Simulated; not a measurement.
Species: At3+. Configuration: [Xe] 4f14 5d10 6s1.5 6p2.5 (fractional occupations, a model configuration). All-electron calculation, non-relativistic Kohn-Sham, PBE, spin-polarised, spherical densities, point nucleus; open shells are filled with parallel spins first (spin-orbit coupling, left out, can overturn this in heavy ions); relativity is left out, which matters for an element this heavy. Program: a radial shooting solver on a logarithmic mesh with Libxc functionals.

Unscreened Slater integrals over Kohn-Sham orbitals (hartree). They are taken over the spin-up orbitals.

F0(6p,6p): 0.39062
F2(6p,6p): 0.21680
F0(6p,6s): 0.41195
G1(6p,6s): 0.28274
F0(6p,5d): 0.47588
F2(6p,5d): 0.15291
G1(6p,5d): 0.047100
G3(6p,5d): 0.044487
F0(6p,5p): 0.48551
F2(6p,5p): 0.12994
G0(6p,5p): 0.022656
G2(6p,5p): 0.031169
F0(6s,6s): 0.43886
F0(6s,5d): 0.52527
G2(6s,5d): 0.070326
F0(6s,5p): 0.53791
G1(6s,5p): 0.038073
F0(5d,5d): 0.81719
F2(5d,5d): 0.43234
F4(5d,5d): 0.29184
F0(5d,5p): 0.88005
F2(5d,5p): 0.46144
G1(5d,5p): 0.58073
G3(5d,5p): 0.36435
F0(5p,5p): 0.96238
F2(5p,5p): 0.52114

Derived for the open shells (J is the average intra-shell exchange parameter used in DFT+U). 6p: J = F2/5 = 0.04336 hartree.

The calculation behind this took 0.26 s of wall time on one thread (processor not recorded).
